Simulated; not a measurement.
The numbers below are computed, except where a source is named.
Species: the einsteinium ion Es20+. Configuration: [Xe] 4f14 5d10 6s1 (the NIST ground configuration). Code: a radial shooting solver on a logarithmic mesh with Libxc functionals. Model: Dirac Kohn-Sham, PBE, spin-unpolarised, spherical densities, finite nucleus; Fermi nuclear charge, rms radius 5.85 fm (estimated from 0.836 A^(1/3) + 0.57 fm).

Unscreened Slater integrals over Kohn-Sham orbitals (cm^-1). Large and small components are both included. Empty in this configuration: 6p1/2.

F0(6s1/2,6s1/2): 189020
F0(6s1/2,5d5/2): 215870
G2(6s1/2,5d5/2): 39010
F0(6s1/2,5d3/2): 217360
G2(6s1/2,5d3/2): 35454
F0(6s1/2,5p3/2): 220380
G1(6s1/2,5p3/2): 26047
F0(6s1/2,6p1/2): 185140
G1(6s1/2,6p1/2): 128440
F0(5d5/2,5d5/2): 276550
F2(5d5/2,5d5/2): 147180
F4(5d5/2,5d5/2): 101490
F0(5d5/2,5d3/2): 280350
F2(5d5/2,5d3/2): 148910
G2(5d5/2,5d3/2): 148270
G4(5d5/2,5d3/2): 102270
F0(5d5/2,5p3/2): 288130
F2(5d5/2,5p3/2): 152890
G1(5d5/2,5p3/2): 193240
G3(5d5/2,5p3/2): 123070
F0(5d5/2,6p1/2): 209520
G3(5d5/2,6p1/2): 30839
F0(5d3/2,5d3/2): 284400
F2(5d3/2,5d3/2): 151110
F0(5d3/2,5p3/2): 292630
F2(5d3/2,5p3/2): 155910
G1(5d3/2,5p3/2): 197970
G3(5d3/2,5p3/2): 126280
F0(5d3/2,6p1/2): 210900
G1(5d3/2,6p1/2): 29725
F0(5p3/2,5p3/2): 301870
F2(5p3/2,5p3/2): 162730
F0(5p3/2,6p1/2): 213690
G2(5p3/2,6p1/2): 22753
F0(6p1/2,6p1/2): 181580

Timing: the calculation behind this took 0.18 s on one thread (processor not recorded).
